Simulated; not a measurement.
Level of theory: PBE-D3(BJ)/def2-SVP run with an electronic-structure code. Gas-phase values, no solvent. One relaxed conformer stands for a flexible species; it need not be the lowest.

Reference species: Si29H35-NH2 (neutral, multiplicity 1).

```
Quantity                                  Result
--------------------------------------  --------
vertical ionisation energy (Delta-SCF)   7.28 eV
LUMO                                    -2.38 eV
HOMO–LUMO gap                            3.27 eV
```

After one change: the vertical ionisation energy (Delta-SCF) rises by 0.10 eV; the LUMO falls by 0.08 eV; the HOMO–LUMO gap rises by 0.08 eV.

Task: Name the change that produced these shifts. The new species is one of these.
A) Si29H34S (one Si=S double bond)
B) Si29H35-Cl
C) Si29H34O (one Si=O double bond)
D) Si29H35-SH

Result: D, Si29H35-SH
